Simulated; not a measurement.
Starting geometry of a relaxation: GeH3(tBu), ligands placed rigidly round Ge1: seesaw.

```xyz
17

Ge    -0.0443    -0.0765    -1.8671
C     -0.0443    -0.0765     0.1384
C      0.6242     1.1987     0.6406
C      0.7262    -1.2925     0.6408
C     -1.4827    -0.1353     0.6409
H     -0.0443    -0.0765    -3.3674
H      1.4561    -0.0765    -1.8671
H     -0.7947     1.2233    -1.8671
H      0.6227     1.2307     1.7302
H      1.6569     1.2500     0.2984
H      0.0975     2.0797     0.2728
H      1.7527    -1.2747     0.2758
H      0.2562    -2.2131     0.2967
H      0.7520    -1.3091     1.7302
H     -1.9842    -1.0273     0.2654
H     -2.0400     0.7386     0.3079
H     -1.5100    -0.1632     1.7305
```
Charge 0, spin multiplicity 1.

### Question
Does this structure survive relaxation with PBE0/def2-TZVP, restricted as run, and what comes out?

### Answer
After 11 energy evaluations the energy has fallen by 52.2 kcal/mol and the intended bonds are there, in a shape that is tetrahedral. The end point (C3v): minimum.

Final distances Ge1–C2 1.982 Å, Ge1–H6 1.542 Å, Ge1–H7 1.542 Å, Ge1–H8 1.542 Å; angles at Ge1 109, 109, 109, 110, 110, 110°.

The multiplicity was held at 1; other spin states were not compared, and one may lie lower. Bonds are judged by distance (1.2 times the sum of covalent radii, 1.32 for bridging hydrogen, 1.5 where pieces are held stiffly; atoms across a flat four-ring of two O, N, S or halogen bridges, and doubly bridged s-block atoms, are not joined).
